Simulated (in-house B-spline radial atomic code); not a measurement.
The outermost shell (largest non-relativistic mean radius) with and without relativity; Dirac values are averaged over j. Computed with a B-spline radial code for spherical atoms: non-relativistic Hartree-Fock and Dirac-Hartree-Fock, averages of the configuration (point nuclei without relativity, finite nuclei with it).

| ion | configuration | outermost shell | radius non-relativistic (bohr) | radius Dirac (bohr) | radius change (%) | level non-relativistic (eV) | level Dirac (eV) | spin-orbit splitting (eV) |
| --- | --- | --- | --- | --- | --- | --- | --- | --- |
| O | [He] 2s2 2p4 | 2p | 1.2391 | 1.2391 | -0.00099783 | -16.767 | -16.758 | 0.039202 |
| Sn | [Kr] 4d10 5s2 5p2 | 5p | 3.2859 | 3.2627 | -0.70549 | -6.764 | -6.7147 | 0.44 |
| Hf | [Xe] 4f14 5d2 6s2 | 6s | 4.0684 | 3.6939 | -9.2054 | -5.725 | -6.5223 | - |
| Fm | [Rn] 5f12 7s2 | 7s | 4.9327 | 4.1322 | -16.228 | -4.575 | -5.5498 | - |
| Ds | [Rn] 5f14 6d9 7s1 | 7s | 4.117 | 2.7152 | -34.05 | -5.393 | -10.841 | - |

Timing: 10 timed runs behind this took 0.06 to 2.6 s of wall time each (median 0.57 s), on one thread (processor not recorded).
